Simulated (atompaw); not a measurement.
**chromium: PAW (atompaw) pseudisation with LDA (PW92), scalar-relativistic reference atom.**

| Quantity | Value |
| --- | --- |
| Element | chromium (Cr) |
| Generator | atompaw 4.2.0.5 |
| Type | PAW |
| Functional | LDA (PW92) |
| Relativity | scalar-relativistic |
| Frozen core | [Ne] 3s2 |
| Valence charge | 12 |
| Reference configuration | 3p6 3d5 4s1 4p0 |
| Partial waves | 4s (bound): rc 2.05 bohr; 4s channel at 0.2 Ry: rc 2.05 bohr; 3p (bound): rc 1.20 bohr; 4p (bound, empty): rc 2.05 bohr; 3d (bound): rc 2.05 bohr; 3d channel at 0.95 Ry: rc 2.05 bohr |
| Local potential | troulliermartins scheme with l = 3 at 0.5 Ry, radius 1.60 bohr |
| Core correction | smooth core density matched at 1.10 bohr |
| Augmentation charge | besselshape compensation charge, radius 1.60 bohr; PAW radius 2.05 bohr; waves and projectors: custom rrkj vanderbiltortho |

All-electron outer shells of the reference configuration (LDA (PW92), scalar-relativistic, ld1.x):

```tsv
shell	level (eV)	outermost node (bohr)	outermost maximum (bohr)
2p	-560.29	–	0.20
3s	-73.56	0.36	0.78
3p	-45.35	0.33	0.80
4s	-4.19	1.12	2.74
3d	-3.13	–	0.84
4p	-1.08	1.25	3.85
```

Task: Is a potential produced?

Result: No. atompaw 4.2.0.5 stopped with "atompaw: The overlap operator has at least one negative eigenvalue!": the overlap operator built from these waves and projectors is not positive definite.

The atompaw run behind this lasted 3.9 s of wall time on one thread (processor not recorded).
